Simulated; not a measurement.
Question: The mean radii <r> (bohr) of the occupied orbitals of an atom or ion are listed with their occupations. Method: scalar-relativistic Kohn-Sham, revPBE, spin-polarised, spherical densities, point nucleus; computed with a radial shooting solver on a logarithmic mesh with Libxc functionals.

orbital  occ.      <r>
1s up       1  0.01503
1s down     1  0.01503
2s up       1  0.06321
2s down     1  0.06321
2p up       3  0.05800
2p down     3  0.05800
3s up       1   0.1631
3s down     1   0.1631
3p up       3   0.1660
3p down     3   0.1660
3d up       5   0.1506
3d down     5   0.1506
4s up       1   0.3565
4s down     1   0.3565
4p up       3   0.3816
4p down     3   0.3816
4d up       5   0.3987
4d down     5   0.3987
4f up       7   0.4070
4f down     7   0.4070
5s up       1   0.7683
5s down     1   0.7683
5p up       3   0.8697
5p down     3   0.8691
5d up       5    1.068
5d down     5    1.062
6s up       1    1.747
6s down     1    1.736
6p up       2    2.083

Name the element and its charge. Open shells, if any, are filled with parallel spins first.

Answer: Z = 86, radon, charge +4: Rn4+ in [Hg] 6p2. The 1s radius gives Z: for a bare nucleus <r> = (2 gamma + 1)/(2Z) with gamma = sqrt(1 - (Z/c)^2), 0.01487 bohr for Z = 86, and screening makes it slightly larger (0.01503 here). The occupations add up to 82, and the charge is Z minus that.

The run behind this took 0.28 s of wall time on one thread (processor not recorded).
